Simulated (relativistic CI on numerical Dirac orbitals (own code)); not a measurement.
Calculated at this level of theory: Dirac-Coulomb-Breit CI, KLI orbitals optimised for each configuration, QED by a radiative potential, unscaled Slater integrals (own radial code, finite nucleus).

Configurations in the expansion (outside the closed core [Ne]): 3s, 3p, 3d, 4s, 4p, 4d, 4f, 5s, 5p, 5d, 5f, 5g, 6s, 6p, 6d, 7s, 7p. Levels of other configurations are missing.

At this charge energies of transitions that change n are usually good to better than 1 %, and those within a shell (Δn = 0) to a few per cent.

Outline of the computed level scheme of Fr LXXVII. Lowest level of each configuration: 3s ²S1/2 at 0.00 eV; 3p ²P°1/2 at 208.14 eV; 3d ²D3/2 at 1252.17 eV; 4s ²S1/2 at 4851.99 eV; 4p ²P°1/2 at 4937.40 eV; 4d ²D3/2 at 5358.07 eV; 4f ²F°5/2 at 5478.82 eV; 5s ²S1/2 at 7002.00 eV; 5p ²P°1/2 at 7044.64 eV.

Some strong electric-dipole decays among the lowest 15 levels: 4f ²F°7/2 → 3d ²D5/2 (5.0e+14 s⁻¹); 4f ²F°5/2 → 3d ²D3/2 (4.8e+14 s⁻¹); 4d ²D5/2 → 3p ²P°3/2 (2.4e+14 s⁻¹); 4d ²D3/2 → 3p ²P°1/2 (1.8e+14 s⁻¹); 4p ²P°1/2 → 3s ²S1/2 (1.4e+14 s⁻¹); 4s ²S1/2 → 3p ²P°3/2 (1.2e+14 s⁻¹); 5p ²P°1/2 → 3s ²S1/2 (7.6e+13 s⁻¹); 4p ²P°3/2 → 3s ²S1/2 (6.4e+13 s⁻¹).

Cost: the calculation behind this needed 0.59 s of wall time on one thread (processor not recorded).
